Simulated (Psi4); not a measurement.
Input for Psi4:
```
memory 2 GB

molecule {
0 1
  O     1.58117628   -0.84821747    0.38900017
  C     0.94347052    0.23215721   -0.01055559
  O     1.42485188    1.27590560   -0.32008031
  C    -0.59069935   -0.04820435   -0.02532297
  F    -1.02806939   -0.38485394    1.19219374
  F    -1.27633644    1.01849029   -0.42372265
  F    -0.88562209   -1.05668212   -0.85174030
  H     2.54539899   -0.71781028    0.41333544
}

set basis sto-3g
set scf_type pk
set puream true
set d_convergence 1e-8
set dft_radial_points 99
set dft_spherical_points 590

energy('wb97x')
print_variables()
```

What does this run give for the total energy, nuclear repulsion energy, dipole moment, number of basis functions?


```
Item                             Result
-------------------------  ------------
total energy               -519.3039 Eh
nuclear repulsion energy    336.7503 Eh
dipole moment                    1.75 D
number of basis functions            36
```
